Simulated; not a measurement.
A single point on `CO[Si](N)([SiH3])Cl`.

```yaml
crystal:
  periodic: [false, false, false]
  atoms:
    - {symbol: C, position_ang: [-1.634706, 0.569643, -1.607517]}
    - {symbol: O, position_ang: [-0.879748, 0.735608, -0.423243]}
    - {symbol: Si, position_ang: [0.088289, -0.401314, 0.230739]}
    - {symbol: N, position_ang: [1.219798, -0.989633, -0.901346]}
    - {symbol: Si, position_ang: [0.934282, 0.579852, 2.170255]}
    - {symbol: Cl, position_ang: [-1.002708, -2.087553, 0.737964]}
    - {symbol: H, position_ang: [-1.962130, 1.555310, -1.940393]}
    - {symbol: H, position_ang: [-2.515045, -0.050915, -1.417380]}
    - {symbol: H, position_ang: [-1.037990, 0.104330, -2.397632]}
    - {symbol: H, position_ang: [1.422309, -1.972319, -0.970050]}
    - {symbol: H, position_ang: [1.965793, -0.414418, -1.256143]}
    - {symbol: H, position_ang: [1.735152, -0.426110, 2.918213]}
    - {symbol: H, position_ang: [-0.159664, 1.079546, 3.043094]}
    - {symbol: H, position_ang: [1.826358, 1.717974, 1.813448]}
basis:
  gaussian: {orbitals: def2-QZVPP}
correlation: {method: mp2}
```

```sh
$ dft run in.yaml --threads 2 --pin off --events-out ev --progress --plain --max-ram 20480MiB --backend cuda --devices 0, --max-vram 18GiB
```

Shortened log:

```
Functional definition: HF
3671 factors; integrals over basis functions are off by at most 8.4e-4 eV
mean field evaluation 1: about -32906.4264 eV, gradient 4.8e1 eV
mean field evaluation 2: about -32906.6121 eV, gradient 4.8e1 eV
mean field evaluation 4: about -32911.6282 eV, gradient 4.7e0 eV
mean field evaluation 8: about -32911.7141 eV, gradient 3.7e-1 eV
mean field -32911.71466212 eV, -1209.4832054714 hartree, gradient 5.3e-6 eV, S^2 0.000000; 0 other end points of the search recorded, 0 dependent functions left out
18 core orbitals not correlated: weight in the atoms' cores, before any rotation towards them, 1.000 or more for the frozen orbitals, at most 0.000 for the correlated occupied ones
reference -32911.71466212 eV, -1209.4832054714 hartree; 19, 19 occupied and 584, 584 virtual orbitals, 3671 factors
second order -31.08271979 eV of doubles, -0.00000000 eV of singles
Total energy: -32942.79738191 eV, -1210.6254743552 hartree
```

Run time 3.6 s (2 threads of an AMD EPYC 7R13 on a shared host and a share of an NVIDIA H100 80 GB); peak host memory 1.2 GiB.
